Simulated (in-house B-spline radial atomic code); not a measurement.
Successive ionisation energies of francium; each step leads to the configuration of the next row (after the last: [Ar] 3d10 4s2 4p1/2(2) 4p3/2(3)). Dirac energy differences include first-order Breit, QED and recoil terms. NIST's values go from ground level to ground level; the uncertainty of those that are theory runs from under 0.1 % in few-electron ions to several per cent in heavy many-electron ones. Computed with an all-electron radial atomic-structure program (B-spline basis): Dirac-Hartree-Fock, jj configuration that fills j = l - 1/2 first, finite nuclei.

A number in brackets counts the electrons of a j subshell.

| ion | configuration | ionisation energy (eV) | tabulated value (eV) | tabulated kind | computed minus tabulated (eV) | highest orbital | largest mean radius (bohr) |
| --- | --- | --- | --- | --- | --- | --- | --- |
| Fr40+ | [Kr] 4d10 4f5/2(1) | 1787.1 | 1810 | tabulated theory | -23 | 4f5/2 | 0.35408 |
| Fr41+ | [Kr] 4d10 | 2119.3 | 2119 | tabulated theory | 0 | 4d5/2 | 0.35212 |
| Fr42+ | [Kr] 4d3/2(4) 4d5/2(5) | 2184.1 | 2182 | tabulated theory | 2 | 4d5/2 | 0.35053 |
| Fr43+ | [Kr] 4d3/2(4) 4d5/2(4) | ? | ? | tabulated theory | ? | ? | ? |
| Fr44+ | [Kr] 4d3/2(4) 4d5/2(3) | 2315.4 | 2317 | tabulated theory | -2 | 4d5/2 | 0.34737 |
| Fr45+ | [Kr] 4d3/2(4) 4d5/2(2) | 2382.0 | 2384 | tabulated theory | -2 | 4d5/2 | 0.34581 |
| Fr46+ | [Kr] 4d3/2(4) 4d5/2(1) | 2449.2 | 2450 | tabulated theory | -1 | 4d5/2 | 0.34426 |
| Fr47+ | [Kr] 4d3/2(4) | 2563.7 | 2564 | tabulated theory | 0 | 4d3/2 | 0.34273 |
| Fr48+ | [Kr] 4d3/2(3) | 2633.2 | 2631 | tabulated theory | 2 | 4d3/2 | 0.34107 |
| Fr49+ | [Kr] 4d3/2(2) | ? | ? | tabulated theory | ? | ? | ? |
| Fr50+ | [Kr] 4d3/2(1) | ? | ? | tabulated theory | ? | ? | ? |
| Fr51+ | [Ar] 3d10 4s2 4p6 | 3048.9 | 3049 | tabulated theory | 0 | 4p3/2 | 0.33619 |

Fill in the row of Fr43+.

ionisation energy (eV): 2249.4; tabulated value (eV): 2247; computed minus tabulated (eV): 2; highest orbital: 4d5/2; largest mean radius (bohr): 0.34894.

Fill in the row of Fr49+.

ionisation energy (eV): 2703.3; tabulated value (eV): 2706; computed minus tabulated (eV): -3; highest orbital: 4d3/2; largest mean radius (bohr): 0.33943.

Fill in the row of Fr50+.

ionisation energy (eV): 2774.0; tabulated value (eV): 2774; computed minus tabulated (eV): 0; highest orbital: 4d3/2; largest mean radius (bohr): 0.33781.

Time and hardware: 13 timed runs behind this took 0.31 to 0.69 s of wall time each (median 0.55 s), on one thread (processor not recorded).
